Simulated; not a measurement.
Values are calculated unless marked as measured or tabulated.
Polarisability of the dubnium ion Db3+, [Rn] 5f14 6d2, at imaginary frequency. Code: a radial shooting solver on a logarithmic mesh with Libxc functionals. Model: non-relativistic Kohn-Sham, LDA (Slater exchange, Perdew-Wang correlation), spin-polarised, spherical densities, point nucleus; open shells are filled with parallel spins first (spin-orbit coupling, left out, can overturn this in heavy ions); relativity is left out, which matters for an element this heavy. Response by self-consistent Sternheimer equations with the Hartree and adiabatic LDA kernel.

| w (hartree) | alpha1(iw) (bohr^3) |
|---|---|
| 0.00266 | 8.767 |
| 0.0143 | 8.763 |
| 0.0360 | 8.742 |
| 0.0697 | 8.677 |
| 0.118 | 8.518 |
| 0.186 | 8.201 |
| 0.280 | 7.660 |
| 0.413 | 6.869 |
| 0.605 | 5.853 |
| 0.892 | 4.662 |
| 1.35 | 3.381 |
| 2.12 | 2.161 |
| 3.59 | 1.172 |
| 6.94 | 0.4872 |
| 17.5 | 0.1162 |

Static values: alpha1 = 8.767 bohr^3 (1.299 angstrom^3; uncoupled 14.01). C6 = 59.00, triple-dipole C9 = 343.4 atomic units. One-pole (London) frequency 4 C6 / (3 alpha1^2) = 1.024 hartree, against 1.087 for minus the highest occupied eigenvalue. The dipole shielding factor is 0.972, as the force sum rule N/Z = 0.971 demands.

Time and hardware: the run behind this needed 4 s of wall time on one thread (processor not recorded).
